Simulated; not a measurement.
`C/C=[N]\[GeH3]` + `CN[Si](O)(F)Cl` → `CN[Si](F)(Cl)OC` + `C=[N][GeH3]`  (substitution at a C–C bond)

Calculated with an electronic-structure code (gas phase, PBE0-D4/def2-TZVP geometries, no zero-point term in ΔE). CCSD(T)/CBS adds triple-zeta CCSD(T) − MP2 to the extrapolated MP2 energy (def2 sets, frozen cores). Functionals use def2-TZVPP. B3LYP here is the variant with VWN-RPA as its local correlation; programs differ in this. For Ge outer-core shells are correlated without core-valence functions, which leaves a few kJ/mol of doubt a bond. Scalar relativity is left out up to krypton. Each species was taken in one conformer, which may not be the lowest.

`C/C=[N]\[GeH3]`:

Z-matrix (Å, degrees):
```
C
C 1 1.496
H 1 1.095 2 109.7
H 1 1.094 2 109.8 3 116.8
H 1 1.091 2 112.9 3 -121.6
N 2 1.260 1 129.7 3 121.2
H 2 1.102 1 113.6 3 -58.8
Ge 6 1.863 2 122.9 1 -0.0
H 8 1.542 6 111.3 2 -59.8
H 8 1.542 6 111.0 2 62.0
H 8 1.532 6 105.8 2 -179.0
```

`CN[Si](O)(F)Cl`:

Z-matrix (Å, degrees):
```
C
N 1 1.451
H 1 1.095 2 112.9
H 1 1.093 2 110.8 3 121.9
H 1 1.092 2 109.6 3 -119.8
Si 2 1.687 1 124.0 3 90.8
H 2 1.008 1 114.0 3 -63.4
F 6 1.587 2 105.6 1 -179.5
O 6 1.623 2 112.4 1 57.8
Cl 6 2.037 2 115.4 1 -61.4
H 9 0.959 6 116.3 2 49.2
```

`CN[Si](F)(Cl)OC`:

```xyz
14

C    -1.082    1.258   -1.028
N    -1.229    0.035   -0.262
Si   -0.104   -1.221   -0.267
F    -0.693   -2.325    0.711
Cl    0.197   -2.113   -2.073
O     1.366   -0.724    0.185
C     1.639   -0.014    1.378
H    -1.514    2.107   -0.492
H    -1.546    1.200   -2.018
H    -0.021    1.472   -1.174
H    -2.183   -0.195   -0.031
H     2.567    0.541    1.236
H     0.835    0.688    1.622
H     1.767   -0.709    2.213
```

`C=[N][GeH3]`:

Z-matrix (Å, degrees):
```
Ge
N 1 1.863
H 1 1.534 2 107.5
H 1 1.534 2 107.4 3 -118.6
H 1 1.546 2 110.2 3 120.7
C 2 1.258 1 119.3 3 -120.8
H 6 1.097 2 119.6 1 180.0
H 6 1.103 2 125.1 1 0.0
```

| level | ΔE (kJ/mol) |
| --- | --- |
| B3LYP | 66.3 |
| CCSD(T)/def2-TZVPP | 69.1 |

Problem. What does CCSD(T)/CBS give? (An estimate is asked.)

Solution. The calculation gave: +72.7 kJ/mol. The listed levels differ from it by -6.4, -3.6 kJ/mol.

Largest T1 diagnostic among the species: 0.013.

In def2-TZVPP, CCSD(T) changes the Hartree–Fock value by +9.9 kJ/mol (the triples alone add +1.1 kJ/mol) and MP2 changes it by +16.1 kJ/mol.

CCSD(T)/CBS has its own doubt, a few kJ/mol and more with outer-core shells, so smaller differences from it don't rank the levels.

Wall times of runs on species here (8 to 14 atoms): PBE0-D4/def2-TZVPP single point (4 runs), 2.7 to 5.5 s each on 2 to 4 threads, plus one NVIDIA H100 GPU for one of the runs; PBE0-D4/def2-TZVP relaxation (4 runs), 19 s to 2.1 min each on 2 to 4 threads, plus one NVIDIA H100 GPU for one of the runs; PBE0-D4/def2-TZVP vibrational analysis, 1.8 min on 2 threads; CCSD(T)/def2-TZVPP single point (4 runs), 15 s to 4.9 min each on 2 to 4 threads, plus one NVIDIA H100 GPU for one of the runs. They ran on various AMD EPYC, Arm Neoverse and Intel Xeon processors. The hosts and some GPUs were shared with other jobs. The program was a development build.
